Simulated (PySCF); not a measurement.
## Structure from NMR data

An unknown has the formula C$_{4}$H$_{12}$N$_{2}$OSi. Its calculated NMR data are:

1H NMR (400 MHz, computed): δ 5.06 (s, 2H), 4.32 (br s, 1H), 2.54 (s, 6H), 1.98 (s, 3H).

13C{1H} NMR (computed): δ 177.7 (C), 40.6 (CH3, 2C), 24.5 (CH3).

Theoretical values (PySCF): structure optimised with GFN2-xTB, shielding tensors at PBE0/pcSseg-1 (GIAO). In vacuum, relativity neglected, a single conformation, rapidly exchanging positions averaged.

Chemical shifts δ = σref − σ; TMS for 1H, 13C, all at this level.

Question: Which of these isomers gave the spectra?
A. CC(=O)N[SiH2]N(C)C
B. CC(C)[Si@H](N)C(N)=O
C. N[SiH](N)OC1CCC1
D. C=C[Si@](N)(NC)OC

Answer: A. 

Rings plus π bonds: 1 (no ring in the answer). 3 carbon signals for 4 carbons: some carbons are equivalent by symmetry or fast rotation. Carbon types of the structure: 1 × C, 3 × CH3, leaving 3 H on heteroatoms. δC 177.7: amide carbonyl carbon; it is a carbonyl in resonance with an O or N lone pair, the region of acids, esters and amides. δC 40.6: methyl carbon bonded to N; the inductive effect lowers its shielding. δH 4.32: hydrogen on an amide-type nitrogen; labile proton, position sensitive to the medium. δH 2.54: hydrogen on a methyl carbon bonded to N; its carbon carries N, hence the downfield position. δH 1.98: hydrogen on a methyl carbon α to a carbonyl; α to C=O.

The others: N[SiH](N)OC1CCC1 would give 6 signals for carbon-bound and other non-exchanging H, not 3; C=C[Si@](N)(NC)OC would give 4 carbon signals, not 3; CC(C)[Si@H](N)C(N)=O would give 4 carbon signals, not 3.

OH/NH shifts are gas-phase values; hydrogen bonding in solution moves them, usually downfield. Shifts are as computed. Against solution values, carbons near 30 ppm lie about +3 ppm off and those near 130 ppm about +5 ppm. Of 1211 compounds with measured shifts, 218 miss one by over three times the rms of a fit or turn the order of signals round; such compounds aren't used in these exercises. The C=O carbon of an acid or of an amide with N–H lies up to 10 ppm further downfield in solution, through hydrogen bonding that the calculation lacks. No couplings were computed; multiplicities are counted from neighbouring protons, with m where these are inequivalent, close in shift, in a saturated or five-membered ring or joined by F or P, and br s for small geminal =CH2 splittings.

Timing: 4 timed runs behind this (PBE0/pcSseg-1 NMR shielding; inputs of 20 atoms) needed 19 to 51 s of wall time each, on one thread of various AMD EPYC and Arm Neoverse processors. The hosts were shared, so the times are rough.
